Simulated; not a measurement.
Species: the cadmium ion Cd2+. Configuration: [Ar] 3d10 4s1 4p6 4d10 4f1 (not the ground configuration). Method: Dirac Kohn-Sham, revPBE, spin-unpolarised, spherical densities, finite nucleus; open shells fill j = l - 1/2 first; Fermi nuclear charge, rms radius 4.6087 fm; computed with a radial shooting solver on a logarithmic mesh with Libxc functionals.

Normalised radial functions P(r) = r R(r) (large component), r in bohr:

```
   r/bohr * 3d5/2 (the largest magnitude, 1.72, reaches the edge; | marks zero)
 0.005759 *
 0.007868 *
  0.01066 *
  0.01457 *
   0.0199 |*
  0.02697 |*
  0.03685 |  *
  0.05034 |     *
  0.06822 |          *
   0.0932 |                   *
   0.1273 |                                *
   0.1739 |                                             *
   0.2357 |                                                      *
   0.3221 |                                                     *
     0.44 |                                       *
   0.5963 |                      *
   0.8146 |       *
    1.113 | *
    1.508 *
    2.061 *
    2.815 *
    3.846 *
    5.212 *
    7.121 *
    9.728 *
    13.18 *
    18.01 *
```

3d5/2: eigenvalue -424.23 eV, 0 radial nodes, <r> = 0.336 bohr, 90 % of the charge inside 0.530 bohr.

The calculation behind this took 0.18 s of wall time on one thread (processor not recorded).
